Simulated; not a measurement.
Ionisation ladder of samarium, from Sm to Sm12+. Each ion is in the ground configuration listed by NIST, and IE = E(next ion) - E(this ion). Calculated with a radial shooting solver on a logarithmic mesh with Libxc functionals: scalar-relativistic Kohn-Sham, PBE, spin-polarised, spherical densities, point nucleus; open shells are filled with parallel spins first (spin-orbit coupling, left out, can overturn this in heavy ions).

[
 {"species": "Sm", "configuration": "[Xe] 4f6 6s2", "IE, Delta-SCF (eV)": "5.561", "-e(HOMO) (eV)": "3.433", "HOMO": "6s down", "IE, NIST (eV)": "5.644", "kind": "exp.", "error (eV)": "-0.083"},
 {"species": "Sm+", "configuration": "[Xe] 4f6 6s1", "IE, Delta-SCF (eV)": "11.375", "-e(HOMO) (eV)": "8.801", "HOMO": "6s up", "IE, NIST (eV)": "11.08", "kind": "semi-emp.", "error (eV)": "+0.297"},
 {"species": "Sm2+", "configuration": "[Xe] 4f6", "IE, Delta-SCF (eV)": "25.229", "-e(HOMO) (eV)": "17.008", "HOMO": "4f up", "IE, NIST (eV)": "23.6", "kind": "semi-emp.", "error (eV)": "+1.679"},
 {"species": "Sm3+", "configuration": "[Xe] 4f5", "IE, Delta-SCF (eV)": "43.397", "-e(HOMO) (eV)": "33.850", "HOMO": "4f up", "IE, NIST (eV)": "41.6", "kind": "semi-emp.", "error (eV)": "+1.757"},
 {"species": "Sm4+", "configuration": "[Xe] 4f4", "IE, Delta-SCF (eV)": "63.858", "-e(HOMO) (eV)": "53.231", "HOMO": "4f up", "IE, NIST (eV)": "62.7", "kind": "semi-emp.", "error (eV)": "+1.158"},
 {"species": "Sm5+", "configuration": "[Xe] 4f3", "IE, Delta-SCF (eV)": "91.481", "-e(HOMO) (eV)": "74.715", "HOMO": "4f up", "IE, NIST (eV)": "87", "kind": "theory", "error (eV)": "+4.481"},
 {"species": "Sm6+", "configuration": "[Kr] 4d10 4f4 5s2 5p4", "IE, Delta-SCF (eV)": "98.349", "-e(HOMO) (eV)": "86.195", "HOMO": "4f up", "IE, NIST (eV)": "103", "kind": "theory", "error (eV)": "-4.651"},
 {"species": "Sm7+", "configuration": "[Kr] 4d10 4f4 5s2 5p3", "IE, Delta-SCF (eV)": "118.49", "-e(HOMO) (eV)": "103.70", "HOMO": "4f up", "IE, NIST (eV)": "118", "kind": "theory", "error (eV)": "+0.5"},
 {"species": "Sm8+", "configuration": "[Kr] 4d10 4f4 5s2 5p2", "IE, Delta-SCF (eV)": "133.83", "-e(HOMO) (eV)": "121.57", "HOMO": "4f up", "IE, NIST (eV)": "141", "kind": "theory", "error (eV)": "-7.2"},
 {"species": "Sm9+", "configuration": "[Kr] 4d10 4f4 5s2 5p1", "IE, Delta-SCF (eV)": "149.35", "-e(HOMO) (eV)": "139.97", "HOMO": "4f up", "IE, NIST (eV)": "158", "kind": "theory", "error (eV)": "-8.7"},
 {"species": "Sm10+", "configuration": "[Kr] 4d10 4f4 5s2", "IE, Delta-SCF (eV)": "172.27", "-e(HOMO) (eV)": "158.88", "HOMO": "4f up", "IE, NIST (eV)": "179", "kind": "theory", "error (eV)": "-6.7"},
 {"species": "Sm11+", "configuration": "[Kr] 4d10 4f3 5s2", "IE, Delta-SCF (eV)": "200.00", "-e(HOMO) (eV)": "185.87", "HOMO": "4f up", "IE, NIST (eV)": "208", "kind": "theory", "error (eV)": "-8.0"},
 {"species": "Sm12+", "configuration": "[Kr] 4d10 4f2 5s2", "IE, Delta-SCF (eV)": "229.16", "-e(HOMO) (eV)": "214.32", "HOMO": "4f up", "IE, NIST (eV)": "237", "kind": "theory", "error (eV)": "-7.8"}
]

Reference values: NIST Atomic Spectra Database (exp. = measured, semi-emp. = semi-empirical, theory = theoretical value adopted there). Errors are taken from the NIST values before rounding. The ionisation energy per charge of the ion left behind rises most, in proportion, at Sm2+ ([Xe] 4f6), from 5.688 to 8.410 eV. Against the entries that are not theoretical the mean signed error is +2.9 % and the largest +7.1 %. Open shells are spherical and high-spin; term and fine-structure splittings are not resolved. Spin-orbit splitting is averaged out at the scalar-relativistic level.

Cost: 14 timed runs behind this took 0.32 to 5.5 s of wall time each (median 0.34 s), on one thread (processor not recorded).
